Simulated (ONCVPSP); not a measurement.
# Hardness and transferability of assorted potentials

Generated with ld1.x 7.5 (TM, RRKJ, ultrasoft, PAW), atompaw 4.2 or ONCVPSP 4.0.1. The cutoff is in Ry: for ld1.x and atompaw files where the sum of valence levels is converged to 10 mRy in a Bessel basis, for ONCV files where the hardest occupied wave has 1 mHa per electron of residual kinetic energy. The error is the largest all-electron minus pseudo excitation energy over each file’s own four to seven test configurations (ionisations up to +4, promotions, holes and added fractions of an electron), all of which were solved. The labels leave out finer settings (local radius, basis sizes, second energies), which also bear on the numbers. Spin-polarised tests are not counted. The rows are a selection from randomly drawn settings: files with unsolved tests, undetermined cutoffs or missed reference levels are left out.

A true bound ghost makes a file unfit for plane-wave use even where its test errors are small: the radial tests pick states by their node count and pass the ghost by.

| element | potential | cutoff (Ry) | largest error (meV) | bound ghosts |
| --- | --- | --- | --- | --- |
| Cr | ONCV, LDA (Perdew-Zunger), scalar-relativistic, rc 1.20/1.70/1.75 (spd), local smoothed, core correction yes, reference 3s2 3p6 3d5 4s0.5 4p0.5, qcut 8.4/6.3/7.7, projectors 2/2/2 | 65 | +12 | none |
| Se | ONCV, LDA (Perdew-Wang 92), scalar-relativistic, rc 1.00/1.05/1.00 (spd), local d, core correction no, reference 3s2 3p6 3d10 4s2 4p4, qcut 13.1/15.5/16.1, projectors 2/2/0 | 212 | -20 | s |
| Tc | ONCV, PBE, fully relativistic, rc 1.35/1.50/2.35 (spd), local smoothed, core correction yes, reference 4s2 4p6 4d5 5s2, qcut 7.2/10.3/7.7, projectors 3/2/2 | 74 | -23 | none |
| Pd | ONCV, PBE, non-relativistic, rc 1.15/1.56/1.70 (spd), local smoothed, core correction no, reference 4s2 4p6 4d9.5, qcut 6.9/7.9/8.1, projectors 2/2/1 | 158 | -54 | none |
| Ir | ONCV, PBE, fully relativistic, rc 1.30/1.60/2.00 (spd), local smoothed, core correction yes, reference 5s2 5p6 5d7 6s2, qcut 8/10.8/7.6, projectors 2/2/3 | 68 | +3.0 | none |
| Ir | ONCV, PBE, fully relativistic, rc 1.90/1.65/2.10 (spd), local smoothed, core correction yes, reference 5s2 5p6 5d7 6s1.5 6p0.5, qcut 6.5/7.3/7.8, projectors 2/2/2 | 36 | -11 | none |
| Cm | ONCV, PBE, scalar-relativistic, rc 2.14/1.74/3.40/1.44 (spdf), local smoothed, core correction no, reference 5f7 6s2 6p6 6d2 7s1, qcut 5.4/4.4/5.1/13.8, projectors 2/2/2/2 | 123 | +84 | s |

Problem. Fill in the row for W: ONCV, PBEsol, scalar-relativistic, rc 1.75/1.75/1.88 (spd), local smoothed, core correction yes, reference 5s2 5p6 5d4 6s1, qcut 8.5/7.9/7.4, projectors 2/2/2.

Solution. cutoff 44 Ry, largest error -10 meV, bound ghosts: none.

Problem. Fill in the row for Lr: ONCV, PBE, non-relativistic, rc 2.20/2.10/1.85/1.40 (spdf), local f, core correction yes, reference 5f14 6s2 6p6 7s2 7p1, qcut 4.4/7.2/5.2/12, projectors 3/2/2/0.

Solution. cutoff 123 Ry, largest error -2.5 meV, bound ghosts: s, p.

Cost: 9 timed runs behind this took 2.5 to 5.6 s of wall time each (median 5 s), on one thread (processor not recorded).
